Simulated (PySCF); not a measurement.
PySCF input for C2H7FOSi2, SMILES O=C([Si@H](C)F)[SiH3], M06-2X/def2-TZVP. Geometry optimised at B3LYP-D3(BJ)/def2-SVP. The structure was generated by enumeration; whether it is a known compound was not checked. The values are those of a single conformer.

```python
import numpy as np
from pyscf import gto, scf, dft, lo
from pyscf.data import radii
from pyscf.prop.polarizability import rks as pol

mol = gto.M(
    atom='''
    C     2.46853482   -0.15510149   -0.57736845
    Si    1.04656769    0.16336886    0.58312513
    F     0.66520346   -1.19218753    1.42277594
    C    -0.52948086    0.61960312   -0.43955032
    O    -0.43045901    1.55919906   -1.21349456
    Si   -2.18995620   -0.39029381   -0.25931131
    H     2.57488022    0.71125016   -1.25059333
    H     2.27573259   -1.04748792   -1.19355920
    H     3.41736661   -0.29966363   -0.03798005
    H     1.32778033    1.24582190    1.56362653
    H    -2.60114238   -0.37318493    1.17445581
    H    -3.24527493    0.20978315   -1.11992647
    H    -1.91938643   -1.80048418   -0.66493101
    ''',
    basis='def2-TZVP',
    charge=0,
    spin=0,
    max_memory=1600,
    verbose=4,
)
mf = dft.RKS(mol, xc='m06-2x').density_fit(auxbasis='def2-universal-jkfit')
mf.grids.level = 4
mf.conv_tol = 1e-10
mf.max_cycle = 100
mf.kernel()
mf.analyze()

# [left out here: the lines that compute and print the populations, bond orders and multipoles]
```

Log of the run:

```
[...]
MO #210 energy= 6.08600363084377   occ= 0
MO #211 energy= 6.23018570308156   occ= 0
MO #212 energy= 6.23980815611932   occ= 0
MO #213 energy= 6.26863420976245   occ= 0
MO #214 energy= 6.29858004583389   occ= 0
MO #215 energy= 6.34304719844375   occ= 0
MO #216 energy= 6.34647164014756   occ= 0
MO #217 energy= 6.42628169044816   occ= 0
MO #218 energy= 6.54022191146172   occ= 0
MO #219 energy= 6.56525875551528   occ= 0
MO #220 energy= 6.77206603330198   occ= 0
MO #221 energy= 6.87580007703766   occ= 0
MO #222 energy= 6.91951330786995   occ= 0
MO #223 energy= 6.91973302892257   occ= 0
MO #224 energy= 6.93566099246856   occ= 0
MO #225 energy= 6.9405592365331    occ= 0
MO #226 energy= 6.96200978157674   occ= 0
MO #227 energy= 6.9848702131344    occ= 0
MO #228 energy= 7.00500675158729   occ= 0
MO #229 energy= 7.23445123126194   occ= 0
MO #230 energy= 8.34559430365974   occ= 0
MO #231 energy= 8.36243401195826   occ= 0
MO #232 energy= 8.57829927348707   occ= 0
MO #233 energy= 8.60198521772025   occ= 0
MO #234 energy= 8.75393525789135   occ= 0
MO #235 energy= 11.0445188669005   occ= 0
MO #236 energy= 11.6979417785509   occ= 0
MO #237 energy= 22.26562455726     occ= 0
MO #238 energy= 22.6918582336445   occ= 0
MO #239 energy= 43.8959788337293   occ= 0
MO #240 energy= 57.1284243222452   occ= 0
 ** Mulliken pop on meta-lowdin orthogonal AOs  **
 ** Mulliken pop  **
pop of  0 C 1s            1.99995
pop of  0 C 2s            1.07555
pop of  0 C 3s            0.00140
pop of  0 C 4s            0.00272
pop of  0 C 5s            0.00018
pop of  0 C 2px           1.19134
pop of  0 C 2py           1.14437
pop of  0 C 2pz           1.18015
pop of  0 C 3px           0.00187
pop of  0 C 3py           0.00164
pop of  0 C 3pz           0.00132
pop of  0 C 4px           0.00071
pop of  0 C 4py           0.00040
pop of  0 C 4pz           0.00055
pop of  0 C 3dxy          0.00076
pop of  0 C 3dyz          0.00101
pop of  0 C 3dz^2         0.00027
pop of  0 C 3dxz          0.00164
pop of  0 C 3dx2-y2       0.00116
pop of  0 C 4dxy          0.00026
pop of  0 C 4dyz          0.00040
pop of  0 C 4dz^2         0.00027
pop of  0 C 4dxz          0.00014
pop of  0 C 4dx2-y2       0.00032
pop of  0 C 4f-3          0.00005
pop of  0 C 4f-2          0.00026
pop of  0 C 4f-1          0.00004
pop of  0 C 4f+0          0.00006
pop of  0 C 4f+1          0.00006
pop of  0 C 4f+2          0.00163
pop of  0 C 4f+3          0.00008
pop of  1 Si 1s           1.99999
pop of  1 Si 2s           1.99968
pop of  1 Si 3s           0.97616
pop of  1 Si 4s           0.00525
pop of  1 Si 5s           0.00032
pop of  1 Si 2px          1.99993
pop of  1 Si 2py          1.99993
pop of  1 Si 2pz          1.99993
pop of  1 Si 3px          0.69811
pop of  1 Si 3py          0.52218
pop of  1 Si 3pz          0.64870
pop of  1 Si 4px          0.00702
pop of  1 Si 4py          0.01257
pop of  1 Si 4pz          0.01074
pop of  1 Si 5px          0.00128
pop of  1 Si 5py          0.00131
pop of  1 Si 5pz          0.00121
pop of  1 Si 6px          0.00007
pop of  1 Si 6py          0.00006
pop of  1 Si 6pz          0.00006
pop of  1 Si 3dxy         0.00758
pop of  1 Si 3dyz         0.01064
pop of  1 Si 3dz^2        0.00576
pop of  1 Si 3dxz         0.00960
pop of  1 Si 3dx2-y2      0.00989
pop of  1 Si 4dxy         0.00164
pop of  1 Si 4dyz         0.00478
pop of  1 Si 4dz^2        0.00101
pop of  1 Si 4dxz         0.00225
pop of  1 Si 4dx2-y2      0.00271
pop of  1 Si 4f-3         0.00048
pop of  1 Si 4f-2         0.00107
pop of  1 Si 4f-1         0.00078
pop of  1 Si 4f+0         0.00019
pop of  1 Si 4f+1         0.00031
pop of  1 Si 4f+2         0.00152
pop of  1 Si 4f+3         0.00044
pop of  2 F 1s            1.99999
pop of  2 F 2s            1.84572
pop of  2 F 3s            0.00176
pop of  2 F 4s            0.00041
pop of  2 F 5s            0.00005
pop of  2 F 2px           1.92599
pop of  2 F 2py           1.83407
pop of  2 F 2pz           1.90004
pop of  2 F 3px           0.00273
pop of  2 F 3py           0.00143
pop of  2 F 3pz           0.00252
pop of  2 F 4px           0.00045
pop of  2 F 4py           0.00112
pop of  2 F 4pz           0.00064
pop of  2 F 3dxy          0.00151
pop of  2 F 3dyz          0.00263
pop of  2 F 3dz^2         0.00113
pop of  2 F 3dxz          0.00062
pop of  2 F 3dx2-y2       0.00179
pop of  2 F 4dxy          0.00023
pop of  2 F 4dyz          0.00043
pop of  2 F 4dz^2         0.00018
pop of  2 F 4dxz          0.00009
pop of  2 F 4dx2-y2       0.00029
pop of  2 F 4f-3          0.00004
pop of  2 F 4f-2          0.00005
pop of  2 F 4f-1          0.00005
pop of  2 F 4f+0          0.00003
pop of  2 F 4f+1          0.00000
pop of  2 F 4f+2          0.00007
pop of  2 F 4f+3          0.00004
pop of  3 C 1s            1.99995
pop of  3 C 2s            1.13324
pop of  3 C 3s            0.00575
pop of  3 C 4s            0.00206
pop of  3 C 5s            0.00032
pop of  3 C 2px           1.16056
pop of  3 C 2py           0.86295
pop of  3 C 2pz           0.84908
pop of  3 C 3px           0.00147
pop of  3 C 3py           0.00639
pop of  3 C 3pz           0.00482
pop of  3 C 4px           0.00275
pop of  3 C 4py           0.00106
pop of  3 C 4pz           0.00115
pop of  3 C 3dxy          0.00493
pop of  3 C 3dyz          0.00160
pop of  3 C 3dz^2         0.00287
pop of  3 C 3dxz          0.00364
pop of  3 C 3dx2-y2       0.00186
pop of  3 C 4dxy          0.00037
pop of  3 C 4dyz          0.00040
pop of  3 C 4dz^2         0.00030
pop of  3 C 4dxz          0.00032
pop of  3 C 4dx2-y2       0.00050
pop of  3 C 4f-3          0.00044
pop of  3 C 4f-2          0.00041
pop of  3 C 4f-1          0.00052
pop of  3 C 4f+0          0.00030
pop of  3 C 4f+1          0.00015
pop of  3 C 4f+2          0.00075
pop of  3 C 4f+3          0.00011
pop of  4 O 1s            1.99998
pop of  4 O 2s            1.68997
pop of  4 O 3s            0.00807
pop of  4 O 4s            0.00028
pop of  4 O 5s            0.00007
pop of  4 O 2px           1.82820
pop of  4 O 2py           1.41306
pop of  4 O 2pz           1.40847
pop of  4 O 3px           0.00835
pop of  4 O 3py           0.00125
pop of  4 O 3pz           0.00155
pop of  4 O 4px           0.00054
pop of  4 O 4py           0.00008
pop of  4 O 4pz           0.00015
pop of  4 O 3dxy          0.00146
pop of  4 O 3dyz          0.00608
pop of  4 O 3dz^2         0.00244
pop of  4 O 3dxz          0.00109
pop of  4 O 3dx2-y2       0.00293
pop of  4 O 4dxy          0.00006
pop of  4 O 4dyz          0.00034
pop of  4 O 4dz^2         0.00004
pop of  4 O 4dxz          0.00004
pop of  4 O 4dx2-y2       0.00010
pop of  4 O 4f-3          0.00013
pop of  4 O 4f-2          0.00010
pop of  4 O 4f-1          0.00020
pop of  4 O 4f+0          0.00009
pop of  4 O 4f+1          0.00003
pop of  4 O 4f+2          0.00035
pop of  4 O 4f+3          0.00009
pop of  5 Si 1s           1.99999
pop of  5 Si 2s           1.99968
pop of  5 Si 3s           1.08991
pop of  5 Si 4s           0.00363
pop of  5 Si 5s           0.00022
pop of  5 Si 2px          1.99993
pop of  5 Si 2py          1.99993
pop of  5 Si 2pz          1.99994
pop of  5 Si 3px          0.75978
pop of  5 Si 3py          0.80597
pop of  5 Si 3pz          0.84142
pop of  5 Si 4px          0.00754
pop of  5 Si 4py          0.01092
pop of  5 Si 4pz          0.01064
pop of  5 Si 5px          0.00079
pop of  5 Si 5py          0.00037
pop of  5 Si 5pz          0.00030
pop of  5 Si 6px          0.00003
pop of  5 Si 6py          0.00002
pop of  5 Si 6pz          0.00002
pop of  5 Si 3dxy         0.00582
pop of  5 Si 3dyz         0.00339
pop of  5 Si 3dz^2        0.00906
pop of  5 Si 3dxz         0.00471
pop of  5 Si 3dx2-y2      0.00501
pop of  5 Si 4dxy         0.00129
pop of  5 Si 4dyz         0.00072
pop of  5 Si 4dz^2        0.00139
pop of  5 Si 4dxz         0.00189
pop of  5 Si 4dx2-y2      0.00176
pop of  5 Si 4f-3         0.00063
pop of  5 Si 4f-2         0.00027
pop of  5 Si 4f-1         0.00004
pop of  5 Si 4f+0         0.00058
pop of  5 Si 4f+1         0.00043
pop of  5 Si 4f+2         0.00010
pop of  5 Si 4f+3         0.00019
pop of  6 H 1s            0.84753
pop of  6 H 2s            0.00395
pop of  6 H 3s            0.00240
pop of  6 H 2px           0.00008
pop of  6 H 2py           0.00037
pop of  6 H 2pz           0.00032
pop of  7 H 1s            0.85747
pop of  7 H 2s            0.00393
pop of  7 H 3s            0.00234
pop of  7 H 2px           0.00004
pop of  7 H 2py           0.00040
pop of  7 H 2pz           0.00024
pop of  8 H 1s            0.85643
pop of  8 H 2s            0.00398
pop of  8 H 3s            0.00235
pop of  8 H 2px           0.00052
pop of  8 H 2py           0.00002
pop of  8 H 2pz           0.00014
pop of  9 H 1s            1.09673
pop of  9 H 2s            0.00412
pop of  9 H 3s            0.00075
pop of  9 H 2px           0.00024
pop of  9 H 2py           0.00247
pop of  9 H 2pz           0.00230
pop of  10 H 1s           1.07090
pop of  10 H 2s           0.00331
pop of  10 H 3s           0.00055
pop of  10 H 2px          0.00037
pop of  10 H 2py          0.00004
pop of  10 H 2pz          0.00388
pop of  11 H 1s           1.06733
pop of  11 H 2s           0.00400
pop of  11 H 3s           0.00045
pop of  11 H 2px          0.00206
pop of  11 H 2py          0.00078
pop of  11 H 2pz          0.00148
pop of  12 H 1s           1.07100
pop of  12 H 2s           0.00326
pop of  12 H 3s           0.00054
pop of  12 H 2px          0.00017
pop of  12 H 2py          0.00374
pop of  12 H 2pz          0.00035
 [note: PySCF takes these on meta-Lowdin orbitals]
 ** Mulliken atomic charges  **
charge of    0C =     -0.61052
charge of    1Si =      1.05487
charge of    2F =     -0.52607
charge of    3C =     -0.05103
charge of    4O =     -0.37558
charge of    5Si =      0.43169
charge of    6H =      0.14535
charge of    7H =      0.13556
charge of    8H =      0.13655
charge of    9H =     -0.10662
charge of   10H =     -0.07904
charge of   11H =     -0.07611
charge of   12H =     -0.07905
Dipole moment(X, Y, Z, Debye):  0.83356, -0.62495,  0.17187
Mulliken charges [-0.575   0.6004 -0.3564 -0.0324 -0.2622  0.1602  0.1754  0.1663  0.1642
 -0.0183 -0.0066 -0.0075 -0.008 ] spin [0. 0. 0. 0. 0. 0. 0. 0. 0. 0. 0. 0. 0.]
lowdin charges [-0.448   0.2472 -0.0293 -0.4972  0.1188  0.2945  0.145   0.1383  0.1364
 -0.0249 -0.026  -0.0284 -0.0263] spin [0. 0. 0. 0. 0. 0. 0. 0. 0. 0. 0. 0. 0.]
meta_lowdin charges [-0.6105  1.0549 -0.5261 -0.051  -0.3756  0.4317  0.1454  0.1356  0.1365
 -0.1066 -0.079  -0.0761 -0.0791] spin [0. 0. 0. 0. 0. 0. 0. 0. 0. 0. 0. 0. 0.]
IAO charges [-0.7497  1.2192 -0.5579 -0.1342 -0.3779  0.5687  0.1737  0.164   0.1651
 -0.1409 -0.1119 -0.1063 -0.1118] spin [0. 0. 0. 0. 0. 0. 0. 0. 0. 0. 0. 0. 0.]
bond order C1-Si2: Mayer 1.011, Wiberg (Lowdin) 1.225
bond order Si2-F3: Mayer 1.010, Wiberg (Lowdin) 1.625
bond order Si2-C4: Mayer 0.891, Wiberg (Lowdin) 1.005
bond order Si2-O5: Mayer 0.056, Wiberg (Lowdin) 0.199
bond order C4-O5: Mayer 1.902, Wiberg (Lowdin) 2.705
bond order Si2-Si6: Mayer 0.021, Wiberg (Lowdin) 0.123
bond order C4-Si6: Mayer 0.885, Wiberg (Lowdin) 1.087
bond order O5-Si6: Mayer 0.046, Wiberg (Lowdin) 0.185
bond order C1-H7: Mayer 0.930, Wiberg (Lowdin) 0.888
bond order Si2-H7: Mayer 0.020, Wiberg (Lowdin) 0.102
bond order C1-H8: Mayer 0.935, Wiberg (Lowdin) 0.896
bond order C1-H9: Mayer 0.943, Wiberg (Lowdin) 0.898
bond order Si2-H10: Mayer 0.969, Wiberg (Lowdin) 0.902
bond order Si6-H11: Mayer 0.950, Wiberg (Lowdin) 0.951
bond order Si6-H12: Mayer 0.966, Wiberg (Lowdin) 0.957
bond order Si6-H13: Mayer 0.950, Wiberg (Lowdin) 0.950
dipole / D [ 0.8336 -0.6249  0.1719] traceless quadrupole (Buckingham) / D A [[ 9.0984  2.1141 -1.8301]
 [ 2.1141 -5.6587  7.8862]
 [-1.8301  7.8862 -3.4397]]
ESP charges [-0.664   0.6907 -0.335   0.235  -0.4023  0.1625  0.1699  0.1849  0.1874
 -0.1163 -0.0494 -0.0243 -0.0391]
Isotropic polarizability 78.205678515
Polarizability anisotropy 23.4517844097
```

The calculation finished and met its thresholds. The polarizabilities are in bohr³. The printed anisotropy is formed from the diagonal elements of the tensor alone, so it depends on the axes; the off-diagonal elements (xy 4.37, xz 1.52, yz -2.94) make the rotation-invariant anisotropy larger.
